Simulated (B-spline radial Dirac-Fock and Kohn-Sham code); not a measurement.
Auger decay of the N7 hole in No

System: neutral nobelium in the configuration [Rn] 5f14 7s2.

The run's input, task.json:

```json
{"items": [{
  "Z": 102,
  "q": 0,
  "cfg": [[1, 0, 2], [2, 0, 2], [2, 1, 6], [3, 0, 2], [3, 1, 6], [3, 2, 10], [4, 0, 2], [4, 1, 6], [4, 2, 10], [4, 3, 14], [5, 0, 2], [5, 1, 6], [5, 2, 10], [5, 3, 14], [6, 0, 2], [6, 1, 6], [7, 0, 2]],
  "A": 259,
  "rrms": 5.8989,
  "do": ["binding", "quiet", "decay"],
  "holes": ["K", "L1", "L2", "L3", "M1", "M2", "M3", "M4", "M5", "N1", "N2", "N3", "N4", "N5", "N6", "N7"]
}]}
```

Command: `python xray_run.py task.json out`

Method: independent-particle rates on relativistic LDA orbitals of the hole state (multipoles up to L = 3, Coulomb Auger matrix elements, transition energies from Dirac-Fock). Computed with a radial finite-basis atomic code. Kinetic energies are configuration averages from the vacuum level; the two-hole energies are estimated from single-hole states.

| transition | kinetic energy (eV) | width (meV) | share (%) |
| --- | --- | --- | --- |
| N7-O3O3 | 9.71 | 17.1 | 1.6 |
| N7-O2O5 | 47.01 | 4.25 | 0.4 |
| N7-O1O6 | 105.7 | 13.0 | 1.2 |
| N7-O1O7 | 108.2 | 79.2 | 7.4 |
| N7-O3O4 | 140.1 | 65.8 | 6.1 |
| N7-O3O5 | 158.0 | 128 | 11.9 |
| N7-O2O7 | 196.2 | 69.0 | 6.4 |
| N7-O3P1 | 242.3 | 3.80 | 0.4 |
| N7-O4O5 | 286.3 | 11.2 | 1.0 |
| N7-O3O6 | 302.8 | 16.6 | 1.5 |
| N7-O5O5 | 303.0 | 6.72 | 0.6 |
| N7-O3O7 | 305.6 | 122 | 11.4 |
| N7-O4O7 | 435.0 | 107 | 9.9 |
| N7-O5O6 | 449.0 | 9.27 | 0.9 |
| N7-O5O7 | 452.5 | 139 | 12.9 |
| N7-O7P1 | 535.7 | 12.6 | 1.2 |
| N7-O7P2 | 564.9 | 10.8 | 1.0 |
| N7-O7P3 | 583.3 | 15.1 | 1.4 |
| N7-O6O7 | 596.9 | 107 | 10.0 |
| N7-O7O7 | 599.6 | 110 | 10.2 |

The listed channels hold 97 % of the non-radiative rate. Summed by principal shells, of 1.08 eV in all: NOO 94.2 %, NOP 5.6 %.
